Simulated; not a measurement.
Consider the redistribution: `B[CH2][Al]([CH3])[CH3]` + `[F][GaH2]` → `[CH3][Al]([CH3])[F]` + `B[CH2][GaH2]`.

Program: an electronic-structure code. Geometries: PBE0-D4/def2-TZVP. ΔE: electronic, gas phase. CCSD(T)/CBS adds triple-zeta CCSD(T) − MP2 to the extrapolated MP2 energy (def2 sets, frozen cores). DFT in def2-TZVPP. For Ga outer-core shells are correlated without core-valence functions, which leaves a few kJ/mol of doubt a bond. Scalar relativity is left out up to krypton. Each species was taken in one conformer, which may not be the lowest.

`B[CH2][Al]([CH3])[CH3]`:

Cartesian coordinates in Å:
```
B 1.178 0.155 1.972
C 1.601 -0.133 0.560
Al -0.161 -0.034 -0.388
C -1.056 -1.714 -0.809
C -0.851 1.704 -0.937
H 1.074 1.285 2.367
H 0.829 -0.733 2.703
H 1.937 -1.145 0.319
H 2.163 0.643 0.031
H -0.555 -2.215 -1.645
H -1.021 -2.410 0.035
H -2.102 -1.578 -1.097
H -0.108 2.501 -0.860
H -1.693 1.986 -0.293
H -1.236 1.690 -1.961
```

`[F][GaH2]`:

Z-matrix (Å, degrees):
```
Ga
F 1 1.759
H 1 1.555 2 113.8
H 1 1.555 2 113.8 3 -180.0
```

`[CH3][Al]([CH3])[F]`:

Cartesian coordinates in Å:
```
C 0.501 -1.480 0.798
Al -0.514 0.120 0.369
C -0.125 1.382 -1.055
F -1.847 0.450 1.300
H 0.105 -2.003 1.671
H 0.499 -2.181 -0.044
H 1.551 -1.239 0.995
H -0.964 1.451 -1.755
H 0.767 1.110 -1.626
H 0.027 2.389 -0.654
```

`B[CH2][GaH2]`:

Cartesian coordinates in Å:
```
B 0.298 -1.227 0.569
C -0.736 -0.364 -0.121
Ga 0.280 1.350 -0.394
H 1.117 -1.829 -0.069
H 0.378 -1.252 1.767
H -0.967 -0.628 -1.158
H -1.616 -0.068 0.450
H 1.337 1.437 -1.547
H -0.090 2.581 0.503
```

(1) Is it downhill or uphill in electronic energy at CCSD(T)/CBS, and by how much? (Best estimate.)

(2) What do these levels give: PBE-D4, B2PLYP, PBE, MP2/def2-TZVPP, MP2/def2-QZVPP, CCSD/CBS(def2)? (An estimate is asked.)

Largest T1 diagnostic among the species: 0.014.

## Answers

(1) The calculation gave: Downhill: ΔE = -85.7 kJ/mol.

(2) The calculation gave: PBE-D4 -70.8, B2PLYP -80.5, PBE -72.1, MP2/def2-TZVPP -83.2, MP2/def2-QZVPP -85.5, CCSD/CBS(def2) -87.8 kJ/mol.

From PBE to PBE0 (25 % exact exchange), in def2-TZVPP and without D4, ΔE moves by −4.5 kJ/mol.

Wall times of runs on species here (4 to 15 atoms): PBE-D4/def2-TZVPP single point (4 runs), 1.4 to 3.6 s each on 2 to 4 threads; PBE0-D4/def2-TZVPP single point (4 runs), 2.4 to 4.1 s each on 2 to 4 threads; CCSD(T)/def2-QZVPP single point, 7 s on one NVIDIA H100 GPU, with 2 threads; MP2/def2-QZVPP single point (3 runs), 15 to 34 s each on 2 to 4 threads; CCSD(T)/def2-TZVPP single point (4 runs), 6.5 s to 16 min each on 2 to 4 threads; PBE0-D4/def2-TZVP vibrational analysis (3 runs), 27 s to 2.5 min each on 2 threads. They ran on Arm Neoverse V1 or Arm Neoverse V2 (where recorded). Some hosts and some GPUs were shared with other jobs. The program was a development build.
